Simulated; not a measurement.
Program: an electronic-structure code. Geometries: PBE0-D4/def2-TZVP. ΔE: electronic, gas phase. CCSD(T)/CBS adds triple-zeta CCSD(T) − MP2 to the extrapolated MP2 energy (def2 sets, frozen cores). This one scheme is used for every species. DFT in def2-TZVPP. B3LYP here is the variant with VWN-RPA as its local correlation; programs differ in this. Each species was taken in one conformer, which may not be the lowest.

Consider the cleavage of the Si–Si bond: `C[SiH](F)[SiH2]F` + `N[SiH2][SiH3]` → `F[SiH2]N[SiH2][SiH3]` + `C[SiH2]F`.

```json
{"level": "PBE-D4", "ΔE (kcal/mol)": "-19.3", "difference from CCSD(T)/CBS": "5.3"}
{"level": "r2SCAN-D4", "ΔE (kcal/mol)": "-23.0", "difference from CCSD(T)/CBS": "1.6"}
{"level": "ωB97X-V", "ΔE (kcal/mol)": "-23.1", "difference from CCSD(T)/CBS": "1.5"}
{"level": "ωB97M-V", "ΔE (kcal/mol)": "-25.0", "difference from CCSD(T)/CBS": "-0.4"}
{"level": "B2PLYP", "ΔE (kcal/mol)": "-24.6", "difference from CCSD(T)/CBS": "0.0"}
{"level": "PBE0", "ΔE (kcal/mol)": "-20.8", "difference from CCSD(T)/CBS": "3.8"}
{"level": "B3LYP", "ΔE (kcal/mol)": "-22.8", "difference from CCSD(T)/CBS": "1.8"}
{"level": "HF/def2-TZVPP", "ΔE (kcal/mol)": "-27.0", "difference from CCSD(T)/CBS": "-2.4"}
{"level": "MP2/def2-TZVPP", "ΔE (kcal/mol)": "-26.9", "difference from CCSD(T)/CBS": "-2.3"}
{"level": "SCS-MP2/def2-TZVPP", "ΔE (kcal/mol)": "-26.8", "difference from CCSD(T)/CBS": "-2.2"}
{"level": "CCSD/def2-TZVPP", "ΔE (kcal/mol)": "-25.2", "difference from CCSD(T)/CBS": "-0.6"}
{"level": "HF/def2-QZVPP", "ΔE (kcal/mol)": "-27.3", "difference from CCSD(T)/CBS": "-2.7"}
{"level": "MP2/def2-QZVPP", "ΔE (kcal/mol)": "-26.8", "difference from CCSD(T)/CBS": "-2.2"}
{"level": "HF/CBS(def2)", "ΔE (kcal/mol)": "-27.3", "difference from CCSD(T)/CBS": "-2.7"}
{"level": "MP2/CBS(def2)", "ΔE (kcal/mol)": "-26.5", "difference from CCSD(T)/CBS": "-1.9"}
{"level": "CCSD/CBS(def2)", "ΔE (kcal/mol)": "-24.8", "difference from CCSD(T)/CBS": "-0.2"}
{"level": "CCSD(T)/CBS", "ΔE (kcal/mol)": "-24.6", "difference from CCSD(T)/CBS": "0"}
```

Largest T1 diagnostic among the species: 0.012.

From PBE to PBE0 (25 % exact exchange), in def2-TZVPP and without D4, ΔE moves by −1.8 kcal/mol.

CCSD(T)/CBS has its own doubt, a few kJ/mol and more with outer-core shells, so smaller differences from it don't rank the levels.

Wall-clock times of runs on species here (8 to 13 atoms): PBE-D4/def2-TZVPP single point (4 runs), 1.8 to 6 s each; r2SCAN-D4/def2-TZVPP single point (4 runs), 3.3 to 12 s each; B97M-V/def2-TZVPP single point (3 runs), 5 to 15 s each; MP2/def2-QZVPP single point (3 runs), 11 to 28 s each; PBE0-D4/def2-TZVP relaxation (4 runs), 10 to 95 s each; PBE0-D4/def2-TZVP vibrational analysis (2 runs), 59 s to 2.2 min each. They ran on 2 to 4 threads of various AMD EPYC and Arm Neoverse processors (where recorded). Some hosts were shared, and the program was a development build.
